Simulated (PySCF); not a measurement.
Gas-phase reaction: 2 Al(CH3)2F + C2F6 = 2 AlCH3 + 2 CH2F + 2 CHF3

Method: PySCF energies plus ideal-gas RRHO corrections (1 bar). † marks an energy on the PBE0/def2-TZVP geometry and frequencies; other levels use their own. MP2 freezes the core. 6-31G* has spherical d functions here. Open shells (unrestricted): CH2F (multiplicity 2); the rest are closed-shell singlets. Methyl groups turn as free rotors in Al(CH3)2F. Al(CH3)2F, AlCH3, CH2F: computed as isolated molecules; such fragments, hydroxides, amides, oligomers or adducts are transient or little studied in the gas. MP2 isn't extrapolated to the basis-set limit; its ΔH°(298 K) is 1182.7 kJ in def2-SVP and 1203.1 kJ in def2-TZVPP. The harmonic model lacks anharmonicity and excited electronic states, which grow with temperature; levels with a mode under 35 cm⁻¹ are left out. Internal rotation in C2F6 is treated as a harmonic vibration of one conformer, which makes the entropy rough.

| level | ΔE electronic, kJ | ΔH°(298 K), kJ | ΔS°(298 K), J/K | ΔG°(1600 K), kJ |
|---|---|---|---|---|
| BLYP/def2-TZVP† | 1065 | 1050 | 473 | 326 |
| HF/6-31G* | 1016 | 1005 | 475 | 281 |
| M06-2X/def2-TZVP† | 1167 | 1152 | 473 | 428 |
| MP2/def2-TZVPP† | 1218 | 1203 | 473 | 479 |
| PBE/def2-SVP | 1140 | 1125 | 470 | 407 |
| PBE0/def2-QZVP† | 1139 | 1124 | 473 | 401 |
| PBE0/def2-SVP† | 1150 | 1135 | 473 | 411 |
| r2SCAN/def2-TZVP† | 1179 | 1165 | 473 | 441 |
| ωB97M-V/def2-TZVP† | 1169 | 1155 | 473 | 431 |
| ωB97X-V/def2-TZVP† | 1182 | 1168 | 473 | 444 |
ΔH° is lowest at HF/6-31G* and highest at MP2/def2-TZVPP†. No reference value is set beside these.
